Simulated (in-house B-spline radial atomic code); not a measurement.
Whole-atom quantities along the 10-electron series, configuration [He] 2s2 2p6. Computed with a B-spline radial code for spherical atoms: non-relativistic Hartree-Fock, average of the configuration, point nuclei.

For ions that NIST doesn't list, the configuration is carried over from the isoelectronic series.

This level leaves out relativity, spin-orbit splitting included, which matters for heavy ions.

| ion | Z | E/Z² (Eh) | Σ<r²> (bohr²) | n(0)/Z³ (bohr⁻³) | Lamb diamagnetic shielding (ppm) | repulsion over attraction |
| --- | --- | --- | --- | --- | --- | --- |
| Pu84+ | 94 | -1.9085 | 0.033374 | 0.70291 | 6518.47 | 0.022982 |
| Am85+ | 95 | ? | ? | ? | ? | ? |
| Cm86+ | 96 | -1.9103 | 0.031938 | 0.70318 | 6660.48 | 0.02251 |
| Bk87+ | 97 | -1.9112 | 0.031254 | 0.70331 | 6731.48 | 0.022282 |
| Cf88+ | 98 | -1.9121 | 0.030592 | 0.70343 | 6802.48 | 0.022058 |
| Es89+ | 99 | -1.913 | 0.029951 | 0.70356 | 6873.48 | 0.021838 |
| Fm90+ | 100 | -1.9138 | 0.029329 | 0.70368 | 6944.48 | 0.021623 |
| Md91+ | 101 | -1.9147 | 0.028727 | 0.7038 | 7015.49 | 0.021412 |
| No92+ | 102 | -1.9155 | 0.028143 | 0.70392 | 7086.49 | 0.021205 |
| Lr93+ | 103 | ? | ? | ? | ? | ? |
| Rf94+ | 104 | -1.9171 | 0.027028 | 0.70415 | 7228.49 | 0.020803 |
| Db95+ | 105 | -1.9179 | 0.026495 | 0.70426 | 7299.49 | 0.020608 |
| Sg96+ | 106 | -1.9186 | 0.025978 | 0.70437 | 7370.5 | 0.020416 |
| Bh97+ | 107 | -1.9194 | 0.025475 | 0.70448 | 7441.5 | 0.020228 |
| Hs98+ | 108 | -1.9201 | 0.024987 | 0.70459 | 7512.5 | 0.020043 |
| Mt99+ | 109 | -1.9208 | 0.024513 | 0.70469 | 7583.5 | 0.019861 |
| Ds100+ | 110 | -1.9215 | 0.024053 | 0.70479 | 7654.5 | 0.019683 |
| Rg101+ | 111 | -1.9222 | 0.023605 | 0.70489 | 7725.51 | 0.019508 |
| Cn102+ | 112 | -1.9229 | 0.023169 | 0.70499 | 7796.51 | 0.019336 |
| Fl104+ | 114 | -1.9243 | 0.022334 | 0.70518 | 7938.51 | 0.019001 |
| Mc105+ | 115 | -1.9249 | 0.021933 | 0.70528 | 8009.51 | 0.018838 |
| Lv106+ | 116 | ? | ? | ? | ? | ? |
| Ts107+ | 117 | -1.9262 | 0.021163 | 0.70546 | 8151.52 | 0.01852 |
| Og108+ | 118 | -1.9268 | 0.020793 | 0.70555 | 8222.52 | 0.018365 |

(1) Fill in the row of Am85+.

(2) Fill in the row of Lr93+.

(3) Fill in the row of Lv106+.

(4) With what power of Z does the column «Σ<r²> (bohr²)» change over this range?

Answers

(1) E/Z² (Eh): -1.9094; Σ<r²> (bohr²): 0.032644; n(0)/Z³ (bohr⁻³): 0.70304; Lamb diamagnetic shielding (ppm): 6589.47; repulsion over attraction: 0.022743.

(2) E/Z² (Eh): -1.9163; Σ<r²> (bohr²): 0.027577; n(0)/Z³ (bohr⁻³): 0.70404; Lamb diamagnetic shielding (ppm): 7157.49; repulsion over attraction: 0.021002.

(3) E/Z² (Eh): -1.9255; Σ<r²> (bohr²): 0.021543; n(0)/Z³ (bohr⁻³): 0.70537; Lamb diamagnetic shielding (ppm): 8080.52; repulsion over attraction: 0.018678.

(4) A fit of the logarithm of its size against log Z from Z = 94 to 118 has slope -2.08. Unscreened non-relativistic hydrogenic orbitals would give -2.

Cost: 24 timed runs behind this took 0.02 to 0.03 s of wall time each (median 0.03 s), on one thread (processor not recorded).
